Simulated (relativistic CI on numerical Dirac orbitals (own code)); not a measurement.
Ts³⁴⁺: q coefficients and field-shift factors

These numbers are calculated, not measured: Dirac-Coulomb-Breit CI, separate exchange-only KLI orbitals for each configuration, derivatives by finite differences, unscaled Slater integrals, QED left out (own radial code, finite nucleus).

Configuration list (outside the closed core [Xe] 4f14 5d10): 5f³6s², 5f⁵, 5f⁴6s, 5f6s²6p², 5f²6s²6p, 5f6s²6d², 5f²6s²6d, 5f6s²6p6d. Levels of other configurations are missing.

With x = (α/α₀)² − 1 an excitation energy changes as ω = ω₀ + qx; K = 2q/ω₀ is the relative enhancement. Terms are leading LS components, so labels can repeat. The field-shift factor is F = δν/δ⟨r²⟩ for the transition from the lowest level.

Lowest level 5f⁵ ⁴G°5/2.

| Level | ω₀ (cm⁻¹) | q (cm⁻¹) | K | F (GHz/fm²) |
| --- | --- | --- | --- | --- |
| 5f⁵ ⁶H°7/2 | 72198.1 | 79650 | 2.21 | 52.4 |
| 5f⁵ ⁶H°5/2 | 78397.2 | 78330 | 2 | 49.7 |
| 5f⁵ ⁴F°3/2 | 82179.0 | 78120 | 1.9 | 51.8 |
| 5f⁵ ⁶F°1/2 | 90565.4 | 81540 | 1.8 | 52 |
| 5f⁵ ²L°15/2 | 97440.1 | 75040 | 1.54 | 55.9 |
| 5f⁵ ⁶H°9/2 | 98208.9 | 83950 | 1.71 | 62.9 |
| 5f⁵ ⁴I°11/2 | 105240.8 | 79930 | 1.52 | 65.9 |
| 5f⁵ ²K°13/2 | 108867.0 | 79500 | 1.46 | 67.7 |
| 5f⁴6s ⁶I7/2 | 109087.9 | -2.309e+06 | -42.3 | 20800 |
| 5f⁵ ⁶F°7/2 | 112958.6 | 89060 | 1.58 | 77.4 |
| 5f⁴6s ⁶I9/2 | 124701.3 | -2.299e+06 | -36.9 | 20700 |
| 5f⁵ ²G°9/2 | 125143.4 | 87470 | 1.4 | 76.7 |
| 5f⁵ ⁴P°5/2 | 133456.4 | 83170 | 1.25 | 80 |
| 5f⁵ ⁴G°11/2 | 139320.4 | 86560 | 1.24 | 88 |
| 5f⁴6s ⁴F3/2 | 140214.3 | -2.31e+06 | -33 | 20800 |
| 5f⁵ ⁴P°3/2 | 144563.2 | 77580 | 1.07 | 82.7 |
| 5f⁴6s ⁴F5/2 | 145729.8 | -2.304e+06 | -31.6 | 20800 |
| 5f⁵ ⁶H°9/2 | 162348.1 | 142600 | 1.76 | 150 |
| 5f⁵ ⁶F°5/2 | 165367.4 | 149500 | 1.81 | 153 |
| 5f⁵ ⁴F°3/2 | 171158.2 | 151300 | 1.77 | 148 |
| 5f⁵ ⁴M°15/2 | 171895.9 | 155200 | 1.81 | 116 |
| 5f⁵ ⁶H°11/2 | 172352.6 | 157400 | 1.83 | 113 |
| 5f⁵ ²G°7/2 | 174022.0 | 142000 | 1.63 | 116 |

At this charge transitions that keep the count of f electrons are usually good to a few per cent. Terms inside the open d or f shell come out 10 to 20 % too wide with unscaled integrals. Levels that differ in their count of f electrons can be misplaced by several ten thousand cm⁻¹, since the correlation energy of f electrons is missing or only estimated; rates across such gaps can be off by orders of magnitude.
